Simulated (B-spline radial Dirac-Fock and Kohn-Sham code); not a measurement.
## How the binding energies of Es⁶⁺ add up

System: Es⁶⁺, [Rn] 5f7; nuclear rms radius 5.8505 fm (A = 252).

The computed values come from a radial finite-basis atomic code: ΔSCF Dirac-Fock with Breit, self-energy and vacuum polarisation, finite nucleus, configuration average. Correlation and solid-state effects are left out. Energies are counted from the vacuum level.

All terms are in eV, carry their sign (relaxation lowers the binding energy) and add up to the binding energy; ⟨r⟩ is the mean radius of the orbital in the initial state.

```
  subshell  −ε (Koopmans)  relaxation    Breit  self-energy  vacuum polarisation  binding energy  ⟨r⟩ (bohr)
    K (1s)       139556.7     -110.32  -622.34      -463.35               129.65        138490.4       0.012
   L1 (2s)        27095.3      -65.23   -80.39       -79.87                21.85         26891.7       0.050
L2 (2p1/2)        26175.2      -71.69  -133.28       -10.16                 3.38         25963.5       0.040
L3 (2p3/2)        20621.0      -63.92   -66.63        -7.44                -0.62         20482.4       0.052
   M1 (3s)         7156.3      -36.62   -16.41       -18.77                 5.18          7089.7       0.131
M2 (3p1/2)         6735.6      -38.45   -27.56        -2.89                 0.89          6667.6       0.123
M3 (3p3/2)         5419.6      -34.18   -12.85        -2.04                -0.20          5370.3       0.143
M4 (3d3/2)         4769.0      -38.21   -11.81         1.11                -0.22          4719.9       0.123
M5 (3d5/2)         4516.0      -36.87    -7.83         0.49                -0.20          4471.6       0.129
   N1 (4s)         2013.7      -16.85    -3.93        -5.13                 1.43          1989.2       0.284
N2 (4p1/2)         1818.3      -17.11    -6.73        -0.69                 0.23          1794.0       0.281
N3 (4p3/2)         1458.4      -14.90    -2.66        -0.47                -0.07          1440.3       0.318
N4 (4d3/2)         1150.6      -15.36    -2.09         0.35                -0.07          1133.4       0.312
N5 (4d5/2)         1086.0      -14.73    -1.10         0.19                -0.07          1070.3       0.323
N6 (4f5/2)          680.2      -15.92    -0.16         0.33                -0.06           664.4       0.307
N7 (4f7/2)          662.6      -15.58     0.29         0.26                -0.05           647.5       0.312
   O1 (5s)          545.9       -6.34    -0.92        -1.34                 0.38           537.6       0.581
O2 (5p1/2)          463.3       -6.08    -1.56        -0.14                 0.05           455.6       0.599
O3 (5p3/2)          371.0       -4.95    -0.50        -0.08                -0.02           365.4       0.674
O4 (5d3/2)          246.5       -4.31    -0.28         0.11                -0.02           242.0       0.737
O5 (5d5/2)          232.3       -4.00    -0.07         0.07                -0.02           228.3       0.763
 O6,7 (5f)          95.76       -2.40     0.14         0.06                -0.01           93.55       0.992
   P1 (6s)          148.9       -1.04    -0.20        -0.31                 0.09           147.5       1.228
P2 (6p1/2)          119.4       -0.93    -0.31        -0.02                 0.01           118.1       1.320
P3 (6p3/2)          100.0       -0.61    -0.08        -0.01                -0.01           99.30       1.501
```

For the deepest level, K (1s), the Breit terms make up -0.449 % of the binding energy, QED -0.241 % and orbital relaxation -0.080 %.

Spin-orbit splittings: 2p 5481.1 eV, 3p 1297.3 eV, 3d 248.3 eV, 4p 353.7 eV, 4d 63.15 eV, 4f 16.87 eV, 5p 90.11 eV, 5d 13.76 eV.

Going to the tabulated ground configuration of the next ion removes an electron from O6,7 (5f), computed at 93.55 eV. NIST lists 97 ± 2 eV as the ionisation energy of this species (theoretical), +3.45 eV from the computed value. Where a p, d or f shell is open in either ion the computed value averages over both j values and all terms, while the table refers to the lowest levels; that difference holds spin-orbit splitting (largest in heavy or highly charged ions), term energies where several electrons share open shells, and correlation, and it can reach 10 % or more.
